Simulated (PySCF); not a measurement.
Isomers of C5H7F2N.

All values: PBE0/def2-SVPD (PySCF) at GFN2-xTB geometries, gas phase, one conformer each. Core orbitals are frozen in the response; Δα² is half the sum of the squared differences of the principal polarisabilities.

Problem. Rank by mean static polarisability, highest first.
A. `[CH3:1][CH2:2][C@H:3]([C:4]#[N:5])[CH:6]([F:7])[F:8]` with C1–C2–C3–C4 -66°, C2–C3–C6–F7 51°
B. `[F:1][CH2:2][C:3]1=[C:4]([F:5])[CH2:6][NH:7][CH2:8]1` with F1–C2–C3–C4 -128°, C3–C4–C6–N7 -12°, C4–C6–N7–C8 19°, C6–N7–C8–C3 -19°, C2–C3–C8–N7 -169°
C. `[CH2:1]=[CH:2]/[C:3](=[N:4]\[CH3:5])[CH:6]([F:7])[F:8]` with C1–C2–C3–N4 180°, C2–C3–C6–F7 59°

Solution. C (10.83 Å³), B (9.85 Å³), A (9.54 Å³).

Problem. Rank by HOMO–LUMO gap, highest first.
A. `[CH3:1][CH2:2][C@H:3]([C:4]#[N:5])[CH:6]([F:7])[F:8]` with C1–C2–C3–C4 -66°, C2–C3–C6–F7 51°
B. `[CH3:1][C@@H:2]([F:3])[CH2:4][C@H:5]([F:6])[C:7]#[N:8]` with C1–C2–C4–C5 176°, C2–C4–C5–F6 -68°
C. `[CH2:1]=[CH:2]/[C:3](=[N:4]\[CH3:5])[CH:6]([F:7])[F:8]` with C1–C2–C3–N4 180°, C2–C3–C6–F7 59°
D. `[F:1][CH2:2][C:3]1=[C:4]([F:5])[CH2:6][NH:7][CH2:8]1` with F1–C2–C3–C4 -128°, C3–C4–C6–N7 -12°, C4–C6–N7–C8 19°, C6–N7–C8–C3 -19°, C2–C3–C8–N7 -169°

Solution. A (9.82 eV), B (9.28 eV), D (6.99 eV), C (5.69 eV).

Problem. Rank by polarisability anisotropy Δα, highest first.
A. `[CH3:1][C@@H:2]([F:3])[CH2:4][C@H:5]([F:6])[C:7]#[N:8]` with C1–C2–C4–C5 176°, C2–C4–C5–F6 -68°
B. `[CH2:1]=[CH:2]/[C:3](=[N:4]\[CH3:5])[CH:6]([F:7])[F:8]` with C1–C2–C3–N4 180°, C2–C3–C6–F7 59°
C. `[CH3:1][CH2:2][C@H:3]([C:4]#[N:5])[CH:6]([F:7])[F:8]` with C1–C2–C3–C4 -66°, C2–C3–C6–F7 51°

Solution. B (6.46 Å³), A (3.72 Å³), C (2.21 Å³).

All values together:

```json
{"SMILES": "FCC1=C(F)CNC1", "μ (D)": "0.84", "HOMO (eV)": "-6.93", "LUMO (eV)": "0.06", "α (Å³)": "9.85", "Δα (Å³)": "3.57"}
{"SMILES": "C=C/C(=N\\C)C(F)F", "μ (D)": "2.59", "HOMO (eV)": "-7.52", "LUMO (eV)": "-1.83", "α (Å³)": "10.83", "Δα (Å³)": "6.46"}
{"SMILES": "C[C@@H](F)C[C@H](F)C#N", "μ (D)": "3.64", "HOMO (eV)": "-9.67", "LUMO (eV)": "-0.39", "α (Å³)": "9.70", "Δα (Å³)": "3.72"}
{"SMILES": "CC[C@H](C#N)C(F)F", "μ (D)": "2.88", "HOMO (eV)": "-9.64", "LUMO (eV)": "0.18", "α (Å³)": "9.54", "Δα (Å³)": "2.21"}
```

Conformers: `[F:1][CH2:2][C:3]1=[C:4]([F:5])[CH2:6][NH:7][CH2:8]1` with F1–C2–C3–C4 -128°, C3–C4–C6–N7 -12°, C4–C6–N7–C8 19°, C6–N7–C8–C3 -19°, C2–C3–C8–N7 -169°; `[CH2:1]=[CH:2]/[C:3](=[N:4]\[CH3:5])[CH:6]([F:7])[F:8]` with C1–C2–C3–N4 180°, C2–C3–C6–F7 59°; `[CH3:1][C@@H:2]([F:3])[CH2:4][C@H:5]([F:6])[C:7]#[N:8]` with C1–C2–C4–C5 176°, C2–C4–C5–F6 -68°; `[CH3:1][CH2:2][C@H:3]([C:4]#[N:5])[CH:6]([F:7])[F:8]` with C1–C2–C3–C4 -66°, C2–C3–C6–F7 51°.

Timing: 4 timed runs behind this (TDDFT PBE0/def2-SVPD; inputs of 15 atoms) took 40 to 80 s of wall time each, on one thread of various Arm Neoverse and Intel Xeon processors (where recorded). Some hosts were shared with other jobs.
